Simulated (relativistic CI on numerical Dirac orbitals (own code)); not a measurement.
Db LXXV: q coefficients and field-shift factors

Method of calculation: Dirac-Coulomb-Breit CI, orbitals from a KLI potential per configuration, derivatives by finite differences, unscaled Slater integrals, QED left out (own radial code, finite nucleus).

Configuration list (outside the closed core [Ar] 3d10): 4s²4p, 4s²4d, 4s4p², 4s²4f, 4p³, 4s4p4d, 4s4p4f, 4p4d². Levels of other configurations are missing.

With x = (α/α₀)² − 1 an excitation energy changes as ω = ω₀ + qx; K = 2q/ω₀ is the relative enhancement. Terms are leading LS components, so labels can repeat. The field-shift factor is F = δν/δ⟨r²⟩ for the transition from the lowest level.

Lowest level 4s²4p ²P°1/2.

```csv
Level,ω₀ (cm⁻¹),q (cm⁻¹),F (GHz/fm²)
4s4p² ⁴P1/2,1579117,477300,-46300
4s²4p ²P°3/2,5327825,8.475e+06,-10400
4s4p² ⁴P3/2,6700635,8.92e+06,-56100
4s4p² ²D5/2,6827017,8.931e+06,-56000
4s4p² ²D3/2,6988373,8.896e+06,-53700
4s4p² ²P1/2,7015892,8.905e+06,-56100
4s²4d ²D3/2,7619721,8.679e+06,-12500
4p³ ²P°3/2,8533735,9.401e+06,-99100
4s²4d ²D5/2,8601923,9.75e+06,-10100
4s4p4d ⁴F°3/2,8849610,9.111e+06,-57000
4s4p4d ⁴F°5/2,8970774,9.133e+06,-56100
4s4p4d ⁴D°1/2,9154662,9.142e+06,-56100
4s4p4d ²P°3/2,9193475,9.158e+06,-57700
```

At this charge energies of transitions that change n are usually good to better than 1 %, and those within a shell (Δn = 0) to a few per cent.

(1) Which transition from the lowest level has the largest |K|?

Results:

(1) 4s²4p ²P°3/2 at 5327825 cm⁻¹, K = 3.18.
